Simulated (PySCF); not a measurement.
Spectra and structures to be paired. Computed, not measured: TDDFT wB97X-D/def2-SVPD, vertical, gas phase, core orbitals frozen in the response (PySCF 2.14.0, density-fitted response routines). Geometries: PBE0-D3(BJ)/def2-SVP; one conformer of each isolated species. Triplets are in the Tamm–Dancoff approximation. Relativistic effects are left out although some hold elements past zinc.

A. `[Se](CC=C)CC`
B. `CCc1cccc(F)c1`
C. `CCCCC=[Se]`

Lowest singlet levels (six at most, fewer where fewer were computed) with oscillator strengths:

1. 4.56 eV (f 0.005); 5.58 eV (f 0.030); 6.13 eV (f 0.039); 6.36 eV (f 0.030); 6.63 eV (f 0.339); 6.84 eV (f 0.080); T1 4.07 eV
2. 2.10 eV (f 0.000); 5.27 eV (f 0.312); 5.78 eV (f 0.002); 5.94 eV (f 0.013); 6.09 eV (f 0.120); 6.80 eV (f 0.030); T1 1.67 eV
3. 5.38 eV (f 0.013); 6.11 eV (f 0.016); 6.97 eV (f 0.470); 7.02 eV (f 0.760); 7.34 eV (f 0.005); 7.65 eV (f 0.003); T1 4.17 eV

Problem. Which spectrum belongs to which structure?

Solution. 1 = A, 2 = C, 3 = B.
- A: S1 at 4.56 eV, HOMO→LUMO (84%); Löwdin shares by element: HOMO selenium 72%, carbon 16% or more; LUMO carbon 44% or more, selenium 38% (atoms not listed hold the other 18%); HOMO -7.89 and LUMO 1.31 eV.
- B: S1 at 5.38 eV, HOMO→LUMO (60%), HOMO-1→LUMO+1 (30%); Löwdin shares by element: HOMO carbon 71% or more (atoms not listed hold the other 29%); LUMO carbon 71% or more (atoms not listed hold the other 29%); HOMO -8.83 and LUMO 1.27 eV.
- C: S1 at 2.10 eV, HOMO→LUMO (100%); Löwdin shares by element: HOMO selenium 78%, carbon 14% or more; LUMO carbon 46% or more, selenium 44%; HOMO -8.01 and LUMO -0.64 eV.

Time and hardware: 3 timed runs behind this (TDDFT wB97X-D/def2-SVPD; inputs of 16 to 18 atoms) needed 92 s to 11 min of wall time each, on one thread of Intel Xeon at 2.5 GHz (where recorded). Some hosts were shared with other jobs, which can slow a run.
